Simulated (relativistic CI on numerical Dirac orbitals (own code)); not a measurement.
# Energy levels of Ts XXIV

These numbers are calculated, not measured: Dirac-Coulomb-Breit CI, separate exchange-only KLI orbitals for each configuration, a model potential for QED, unscaled Slater integrals (own radial code, finite nucleus).

Configuration list (outside the closed core [Xe] 4f14 5d10 6p6): 5f⁸6s², 5f¹⁰, 5f⁹6s, 5f⁹7s, 5f⁷6s²7s, 5f⁶6s²7s², 5f⁸7s². Levels of other configurations are missing.

The lowest level is 5f⁸6s² ⁵G6, with 32 % of that term; Hund's rules for 5f⁸6s² give ⁷F with J = 6, of which the calculation keeps J, while another term leads.

```
No.  Configuration  Term   J  E (cm⁻¹)   %  Next component (%)  Landé g  Lifetime (s)
  1         5f⁸6s²    ⁵G   6       0.0  32               23 ³H    1.244              
  2         5f⁸6s²    ³F   4    6509.7  26               22 ⁵D    1.245      6.60e+04
  3         5f⁸6s²    ³P   2   27130.4  25               19 ³D    1.281      7.69e+01
  4         5f⁸6s²    ³P   0   54283.2  40               29 ⁵D               9.56e+00
  5         5f⁸6s²    ⁷F   5   60610.9  41               28 ⁵G    1.334      1.26e-04
  6         5f⁸6s²    ⁷F   6   65468.1  34               20 ³K    1.155      9.56e-05
  7         5f⁸6s²    ⁷F   3   67442.6  29               24 ⁵D    1.306      1.00e-04
  8         5f⁸6s²    ⁵D   1   79463.3  38               31 ⁷F    1.295      1.26e-04
  9         5f⁸6s²    ⁵D   4   80139.6  26               23 ³H    1.117      1.02e-04
 10         5f⁸6s²    ³M  10   86734.0  40               32 ⁵L    1.097              
 11         5f⁸6s²    ³I   7   87105.7  27               22 ³K    1.109      2.33e-04
 12         5f⁸6s²    ³G   5   95560.6  19               16 ³H    1.113      1.52e-04
 13         5f⁸6s²    ³K   8   95632.4  33               20 ⁵I    1.101      1.27e-01
 14         5f⁸6s²    ³L   9  100101.5  28               25 ⁵K    1.104      4.44e-02
 15         5f⁸6s²    ³F   3  100979.3  19               19 ³G    0.993      2.00e-04
 16         5f⁸6s²    ³H   5  102284.5  24               22 ³G    1.126      1.19e-04
 17         5f⁸6s²    ³H   6  102904.0  29               19 ³I    1.077      2.85e-03
 18         5f⁸6s²    ³F   2  106964.9  38               26 ⁵G    0.805      2.24e-04
 19         5f⁸6s²    ³I   7  109755.0  30               21 ³K    1.082      2.04e-03
 20         5f⁸6s²    ⁵P   2  115775.1  22               21 ³P    1.458      3.67e-04
 21         5f⁸6s²    ⁵G   4  118260.8  21               20 ³F    1.208      3.36e-04
 22         5f⁸6s²    ⁵D   3  118775.9  28               17 ³F    1.319      2.75e-04
 23         5f⁸6s²    ⁵H   6  122402.5  23               22 ³H    1.125      6.93e-04
 24         5f⁸6s²    ³H   4  123826.3  34               21 ¹G    0.937      1.77e-03
 25         5f⁸6s²    ³F   2  124472.8  24               15 ³D    1.123      1.29e-04
 26         5f⁸6s²    ³K   8  126454.1  35               19 ³L    1.092      6.69e-03
 27         5f⁸6s²    ³H   5  131340.7  24               20 ³I    1.049      3.67e-04
 28         5f⁸6s²    ⁷F   4  133597.6  41               19 ⁵D    1.384      5.33e-05
 29         5f⁸6s²    ³P   0  134662.4  43               32 ⁵D               1.63e-04
 30         5f⁸6s²    ⁵F   1  135735.9  27               27 ³D    0.841      1.26e-04
```

Energies count from the lowest computed level; lifetimes are radiative, by E1, M1, E2, M2 decay to levels of this space only; some are left blank where a channel outside the calculation adds to the decay or the decay crosses a small, uncertain gap.

The mean weight of the leading LS term, summed over parents, in these 30 levels is 30 %, and that of the leading jj configuration (from the same eigenvectors) 85 %, so jj coupling describes them better and the LS labels are nominal.

At this charge energies of transitions that change n are usually good to better than 1 %, and those within a shell (Δn = 0) to a few per cent. Terms inside the open d or f shell come out 10 to 20 % too wide with unscaled integrals.

LS names give the leading component of a level, which can be under half, so a name can repeat, a term be missing and a line seem to break the LS rules.

The run behind this took 2 s of wall time on one thread (processor not recorded).
